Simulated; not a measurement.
Input (CCSD(T)/aug-cc-pVDZ):

Input:
```yaml
crystal:
  periodic: [false, false, false]
  atoms:
    - {symbol: F, position_ang: [-0.89057474, -1.27322124, -0.24797062]}
    - {symbol: As, position_ang: [0.08678798, 0.12407751, 0.02416515]}
    - {symbol: F, position_ang: [1.73539527, -0.60398716, 0.07682291]}
    - {symbol: F, position_ang: [-1.16304310, 1.42225755, 0.08254218]}
basis:
  gaussian:
    orbitals: aug-cc-pVDZ
magnetization: {spin_polarized: true, initial_magnetization: 2}
correlation: {method: ccsd_t, electrons: outside_noble_gas}
output: {forces: true}
```

End of the output:

```
mean field evaluation 8: about -68912.2082 eV, gradient 2.9e-1 eV
mean field evaluation 16: about -68908.8046 eV, gradient 2.8e1 eV
mean field -68912.21022446 eV, -2532.4770153752 hartree, gradient 3.4e-6 eV, S^2 2.033369; 0 other end points of the search recorded, 0 dependent functions left out
17 core orbitals not correlated
reference -68912.21022446 eV, -2532.4770153752 hartree; 14, 12 occupied and 74, 76 virtual orbitals, 1056 factors
densities: 1.23 GiB planned
second order -19.60974188 eV of doubles, -0.00000000 eV of singles
coupled cluster: 0.82 GiB planned
cycle   1  -19.13502143 eV  change    4.7e-1 eV  update   1.3e-1
cycle   2  -19.66628317 eV  change   -5.3e-1 eV  update   4.3e-2
cycle   3  -19.81904851 eV  change   -1.5e-1 eV  update   2.4e-2
cycle   4  -19.81397350 eV  change    5.1e-3 eV  update   6.1e-3
cycle   5  -19.80798927 eV  change    6.0e-3 eV  update   3.1e-3
cycle   6  -19.80980458 eV  change   -1.8e-3 eV  update   1.2e-3
cycle   7  -19.81028330 eV  change   -4.8e-4 eV  update   6.6e-4
cycle   8  -19.81012556 eV  change    1.6e-4 eV  update   3.2e-4
cycle   9  -19.81019002 eV  change   -6.4e-5 eV  update   1.7e-4
cycle  10  -19.81014753 eV  change    4.2e-5 eV  update   6.2e-5
cycle  11  -19.81014369 eV  change    3.8e-6 eV  update   3.1e-5
cycle  12  -19.81018040 eV  change   -3.7e-5 eV  update   1.2e-5
cycle  13  -19.81017740 eV  change    3.0e-6 eV  update   5.0e-6
cycle  14  -19.81018039 eV  change   -3.0e-6 eV  update   2.0e-6
perturbative correction -0.57617933 eV, -0.0211741997 hartree
the calculation of the forces begins
Total energy: -68932.59658418 eV, -2533.2262002764 hartree
Atom 0 at    -0.890575    -1.273221    -0.247971 Å, force    -0.272714    -0.389889    -0.075934 eV/Å
Atom 1 at     0.086788     0.124078     0.024165 Å, force     0.272158     0.389094     0.075779 eV/Å
Atom 2 at     1.735395    -0.603987     0.076823 Å, force     0.132732    -0.092198    -0.000184 eV/Å
Atom 3 at    -1.163043     1.422258     0.082542 Å, force    -0.132175     0.092993     0.000339 eV/Å
Dipole moment:     0.097955     0.140043     0.027275 e Å
```
